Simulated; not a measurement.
# Reading a saddle point

A first-order saddle point of Si2H6S2, closed shell, PBE0-D4/def2-TZVP, with one imaginary mode of 569i cm⁻¹:

```
10
angstrom
Si -0.5157 -0.3383 -0.7624
S 1.2742 1.0472 -1.4811
S 0.3059 -2.0393 -1.4717
H 1.3184 -0.3370 -1.9502
H -1.5787 0.3767 -1.5269
Si -0.6946 0.0819 1.5361
H 2.0505 0.7182 -0.4334
H -1.1494 1.4752 1.7976
H 0.6477 -0.1129 2.1481
H -1.6582 -0.8719 2.1438
```

Program: an electronic-structure code. Basis: def2-TZVPP and def2-QZVPP. Cores are frozen in the correlated methods. Extrapolation: Hartree–Fock as exp(−7.88 √X), correlation as X^−2.97.

**Question.** Which contacts change along the imaginary mode, and what lies on either side? (Judge from chemistry; the calculation decides.)

**Answer.** The calculation gives: The step is Si₂H₆S₂ ([SiH3][SiH]([SH])[SH]) → Si₂H₄S ([SiH3][SiH][S]) + H₂S (still joined by a long Si–S bond), with the molecules in contact on both sides. Shortening one way: S2–H4; lengthening the same way: Si1–S2, S3–H4.
| pair | one side (Å) | saddle (Å) | other side (Å) |
| --- | --- | --- | --- |
| S2–H4 | 3.51 | 1.46 | 1.35 |
| Si1–S2 | 2.14 | 2.37 | 2.53 |
| S3–H4 | 1.34 | 2.04 | 3.35 |

**Question.** Which side is lower, and how far does the saddle lie above each? (To be estimated.)

**Answer.** The calculation gives: The side with Si1–S2, S3–H4 short is lower by 32.00 kcal/mol; the saddle lies 37.81 kcal/mol above it and 5.81 kcal/mol above the other (CCSD(T) at an estimated basis limit (MP2 extrapolated from triple and quadruple zeta, plus CCSD(T) − MP2 in triple zeta); electronic energies).

No T1 diagnostic of these runs exceeds 0.016.

Labels in which every atom is bracketed show which atoms are joined, not bond orders.

For scale, one of the runs: CCSD(T)/def2-TZVPP, 252 basis functions, launched by `dft run in.yaml --threads 4 --pin off --events-out ev --progress --plain --max-ram 9574MiB`. Time: 67 s of wall clock on 4 CPU threads of an Arm Neoverse V2; the host was shared. Peak host memory: 4.6 GiB.
